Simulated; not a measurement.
Values are calculated unless marked as measured or tabulated.
Task: Coulomb parameter of the 6d shell of neutral darmstadtium in the model configuration [Rn] 5f14 6d8.5 7s1.5, as a second difference U = [E(n + 0.5) + E(n - 0.5) - 2 E(n)] / (0.5)^2 with all orbitals relaxed. "Bare": the charge of the atom changes with n. "Screened": the 7s shell takes up the change at fixed total charge, which measures U(6d,6d) + U(7s,7s) - 2 U(6d,7s). Code: a radial shooting solver on a logarithmic mesh with Libxc functionals. Model: Dirac Kohn-Sham, LDA (Slater exchange, Perdew-Wang correlation), spin-unpolarised, spherical densities, finite nucleus; open shells are shared between the two j in proportion to 2j + 1; Fermi nuclear charge, rms radius 6.05 fm (estimated from 0.836 A^(1/3) + 0.57 fm). Estimate both.

Result: U(bare) = 8.765 eV, U(screened by 7s) = 0.413 eV. The step up makes a negative ion, whose loosely bound charge lowers the bare value.

Run times: 5 timed runs behind this took 0.21 to 0.25 s of wall time each (median 0.22 s), on one thread (processor not recorded).
